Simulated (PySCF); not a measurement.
NMR parameters of [Cu(CNMe)2]+

[Cu(CNMe)2]+, [C4H6CuN2]+.

Geometry (Å), atoms numbered from 1 in this order:
```xyz
13

Cu    0.027   -0.010    0.001
C     0.027   -0.013    1.890
N     0.019   -0.013    3.047
C     0.004   -0.012    4.458
H    -1.036   -0.031    4.810
H     0.502    0.896    4.826
H     0.536   -0.900    4.828
C     0.014   -0.005   -1.887
N     0.001   -0.001   -3.044
C    -0.013    0.008   -4.455
H    -0.635   -0.823   -4.817
H     1.013   -0.109   -4.829
H    -0.429    0.962   -4.808
```

Total charge +1.

GIAO calculations in PySCF 2.14.0 with density-fitted response routines on the PBE0-D3(BJ)/def2-SVP structure: isolated species, non-relativistic, equivalent atoms averaged; basis pcSseg-1 (pcSseg-2 on Cu).

Problem. Give the isotropic shieldings (ppm) with B3LYP, PBE, PBE0.

Solution. 
```json
{"atoms": "Cu1", "environment": "Cu bonded to 2 C", "B3LYP": "1282", "PBE": "1137", "PBE0": "1318"}
{"atoms": "N3/N9", "environment": "nitrogen bonded to 2 C", "B3LYP": "73.3", "PBE": "80.3", "PBE0": "76.8"}
{"atoms": "C2/C8", "environment": "carbon bonded to Cu, N", "B3LYP": "41.4", "PBE": "48.8", "PBE0": "45.3"}
{"atoms": "C4/C10", "environment": "carbon bonded to N, 3 H", "B3LYP": "151.7", "PBE": "152.8", "PBE0": "156.7"}
{"atoms": "H5/H6/H7/H11/H12/H13", "environment": "hydrogen on a carbon bonded to N", "B3LYP": "27.73", "PBE": "27.56", "PBE0": "27.61"}
{"atoms": "HOMO–LUMO gap (eV)", "environment": "–", "B3LYP": "6.36", "PBE": "4.24", "PBE0": "6.83"}
```

Problem. And the chemical shifts, against references computed in the same way?

Solution. 
```csv
atoms,"nucleus, reference",B3LYP,PBE,PBE0
N3/N9,"¹⁵N, NH3",190.2,184.8,188.9
C2/C8,"¹³C, TMS",137.8,131.2,139.1
C4/C10,"¹³C, TMS",27.5,27.3,27.7
H5/H6/H7/H11/H12/H13,"¹H, TMS",3.66,3.64,3.66
```

Problem. Which part of the shielding of Cu1 depends on the functional?

Solution. Diamagnetic: B3LYP 2408, PBE 2407, PBE0 2408 ppm; paramagnetic: B3LYP -1126, PBE -1269, PBE0 -1090 ppm. The diamagnetic part, set mainly by inner electrons, hardly moves; the paramagnetic part goes with low-lying magnetically allowed excitations and carries the spread.

Problem. What couplings does PBE/pcJ-1 (pcSseg-1 on Cu) (spin–dipole term only in couplings to heteroatoms) give?

Solution. ¹J(C4,H5) = 142.6, ¹J(C2,N3) = -35.9, ¹J(N3,C4) = -11.5, ²J(C2,C8) = 30.5, ²J(H5,H6) = -16.0, ²J(N3,H5) = 2.6, ³J(C2,H5) = 3.9 Hz (averaged over equivalent pairs; isotopes ¹³C, ¹H, ¹⁵N).

Experimental scales use liquid or dissolved standards, which lie at an offset from isolated NH3 (liquid NH3: subtract about 20 ppm). Unscaled 15N shifts of sp2 nitrogen come out 20 to 40 ppm too high even then.

Wall time of the runs with 13 atoms in the input: B3LYP/pcSseg-1 Cu:pcSseg-2 NMR shielding, 27 s; PBE0/pcSseg-1 Cu:pcSseg-2 NMR shielding, 39 s; PBE/pcSseg-1 Cu:pcSseg-2 NMR shielding, 48 s; PBE/pcJ-1 Cu:pcSseg-1 indirect spin-spin coupling, 52 s. They ran on one thread of Arm Neoverse V1. This isn't a like-for-like benchmark. The hosts were shared with other jobs, which can slow a run.
